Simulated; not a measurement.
Program: an electronic-structure code. Geometries: PBE0-D4/def2-TZVP. ΔE: electronic, gas phase. CBS: MP2 limit from def2 TZ/QZ plus the TZ coupled-cluster correction, frozen cores. This one scheme is used for every species. Functionals use def2-TZVPP. B3LYP here is the variant with VWN-RPA as its local correlation; programs differ in this. HSE06 is defined as in plane-wave codes. One conformer a species, not always the lowest.

`CNB[SiH2]C` + H₂S → `CNBS` + `C[SiH3]`  (cleavage of the B–Si bond)

```json
{"level": "PBE-D4", "ΔE (kcal/mol)": "-18.7", "difference from CCSD(T)/CBS": "0.7"}
{"level": "revPBE-D4", "ΔE (kcal/mol)": "-18.8", "difference from CCSD(T)/CBS": "0.6"}
{"level": "BLYP-D4", "ΔE (kcal/mol)": "-19.2", "difference from CCSD(T)/CBS": "0.2"}
{"level": "r2SCAN-D4", "ΔE (kcal/mol)": "-20.5", "difference from CCSD(T)/CBS": "-1.1"}
{"level": "PBE0-D4", "ΔE (kcal/mol)": "-19.4", "difference from CCSD(T)/CBS": "0.0"}
{"level": "B3LYP-D4", "ΔE (kcal/mol)": "-19.8", "difference from CCSD(T)/CBS": "-0.4"}
{"level": "r2SCANh-D4", "ΔE (kcal/mol)": "-20.6", "difference from CCSD(T)/CBS": "-1.2"}
{"level": "r2SCAN0-D4", "ΔE (kcal/mol)": "-20.8", "difference from CCSD(T)/CBS": "-1.4"}
{"level": "BHLYP-D4", "ΔE (kcal/mol)": "-20.7", "difference from CCSD(T)/CBS": "-1.3"}
{"level": "CAM-B3LYP-D4", "ΔE (kcal/mol)": "-20.1", "difference from CCSD(T)/CBS": "-0.7"}
{"level": "ωB97X-V", "ΔE (kcal/mol)": "-19.8", "difference from CCSD(T)/CBS": "-0.4"}
{"level": "ωB97M-V", "ΔE (kcal/mol)": "-20.2", "difference from CCSD(T)/CBS": "-0.8"}
{"level": "PBE-QIDH", "ΔE (kcal/mol)": "-20.8", "difference from CCSD(T)/CBS": "-1.4"}
{"level": "PBE", "ΔE (kcal/mol)": "-19.2", "difference from CCSD(T)/CBS": "0.2"}
{"level": "revPBE", "ΔE (kcal/mol)": "-19.3", "difference from CCSD(T)/CBS": "0.1"}
{"level": "BLYP", "ΔE (kcal/mol)": "-20.1", "difference from CCSD(T)/CBS": "-0.7"}
{"level": "r2SCAN", "ΔE (kcal/mol)": "-20.7", "difference from CCSD(T)/CBS": "-1.3"}
{"level": "PBE0", "ΔE (kcal/mol)": "-20.0", "difference from CCSD(T)/CBS": "-0.6"}
{"level": "B3LYP", "ΔE (kcal/mol)": "-20.6", "difference from CCSD(T)/CBS": "-1.2"}
{"level": "r2SCANh", "ΔE (kcal/mol)": "-20.8", "difference from CCSD(T)/CBS": "-1.4"}
{"level": "r2SCAN0", "ΔE (kcal/mol)": "-21.1", "difference from CCSD(T)/CBS": "-1.7"}
{"level": "HSE06", "ΔE (kcal/mol)": "-20.0", "difference from CCSD(T)/CBS": "-0.6"}
{"level": "BHLYP", "ΔE (kcal/mol)": "-21.5", "difference from CCSD(T)/CBS": "-2.1"}
{"level": "LC-ωPBE", "ΔE (kcal/mol)": "-20.0", "difference from CCSD(T)/CBS": "-0.6"}
{"level": "RPA@PBE/def2-TZVPP", "ΔE (kcal/mol)": "-18.7", "difference from CCSD(T)/CBS": "0.7"}
{"level": "HF/def2-SVP", "ΔE (kcal/mol)": "-23.5", "difference from CCSD(T)/CBS": "-4.1"}
{"level": "MP2/def2-SVP", "ΔE (kcal/mol)": "-22.6", "difference from CCSD(T)/CBS": "-3.2"}
{"level": "CCSD/def2-SVP", "ΔE (kcal/mol)": "-20.9", "difference from CCSD(T)/CBS": "-1.5"}
{"level": "CCSD(T)/def2-SVP", "ΔE (kcal/mol)": "-20.7", "difference from CCSD(T)/CBS": "-1.3"}
{"level": "HF/def2-TZVPP", "ΔE (kcal/mol)": "-22.8", "difference from CCSD(T)/CBS": "-3.4"}
{"level": "MP2/def2-TZVPP", "ΔE (kcal/mol)": "-21.3", "difference from CCSD(T)/CBS": "-1.9"}
{"level": "SCS-MP2/def2-TZVPP", "ΔE (kcal/mol)": "-21.0", "difference from CCSD(T)/CBS": "-1.6"}
{"level": "CCSD/def2-TZVPP", "ΔE (kcal/mol)": "-19.5", "difference from CCSD(T)/CBS": "-0.1"}
{"level": "CCSD(T)/def2-TZVPP", "ΔE (kcal/mol)": "-19.3", "difference from CCSD(T)/CBS": "0.1"}
{"level": "HF/def2-QZVPP", "ΔE (kcal/mol)": "-22.7", "difference from CCSD(T)/CBS": "-3.3"}
{"level": "MP2/def2-QZVPP", "ΔE (kcal/mol)": "-21.3", "difference from CCSD(T)/CBS": "-1.9"}
{"level": "SCS-MP2/def2-QZVPP", "ΔE (kcal/mol)": "-21.0", "difference from CCSD(T)/CBS": "-1.6"}
{"level": "HF/CBS(def2)", "ΔE (kcal/mol)": "-22.7", "difference from CCSD(T)/CBS": "-3.3"}
{"level": "MP2/CBS(def2)", "ΔE (kcal/mol)": "-21.3", "difference from CCSD(T)/CBS": "-1.9"}
{"level": "CCSD/CBS(def2)", "ΔE (kcal/mol)": "-19.6", "difference from CCSD(T)/CBS": "-0.2"}
{"level": "CCSD(T)/CBS", "ΔE (kcal/mol)": "-19.4", "difference from CCSD(T)/CBS": "0"}
```

Largest T1 diagnostic among the species: 0.013.

In def2-TZVPP, CCSD(T) changes the Hartree–Fock value by +3.4 kcal/mol (the triples alone add +0.2 kcal/mol) and MP2 changes it by +1.5 kcal/mol. At CCSD(T), def2-SVP lies −1.3 kcal/mol from the extrapolated value and def2-TZVPP +0.1 kcal/mol. Leaving LDA and LC-ωPBE aside and taking each functional with its dispersion term where it has one, the values, not all of them listed here, spread over 2.2 kcal/mol, from B2PLYP to PBE-D4.

CCSD(T)/CBS has its own doubt, a few kJ/mol and more with outer-core shells, so smaller differences from it don't rank the levels.

Wall times of runs on species here (3 to 15 atoms): BLYP-D4/def2-TZVPP single point (4 runs), 0.2 to 2.8 s each on 2 to 4 threads; CCSD(T)/def2-SVP single point (4 runs), 0.15 to 6 s each on 2 to 4 threads; r2SCANh-D4/def2-TZVPP single point (4 runs), 0.4 to 6 s each on 2 to 4 threads; BHLYP-D4/def2-TZVPP single point (4 runs), 0.7 to 75 s each on 2 to 4 threads; CCSD(T)/def2-QZVPP single point, 8 s on 2 threads; PBE0-D4/def2-TZVP vibrational analysis (4 runs), 2.9 s to 2.9 min each on 2 to 4 threads. They ran on various Arm Neoverse and Intel Xeon processors (where recorded). Some hosts were shared with other jobs. The program was a development build.
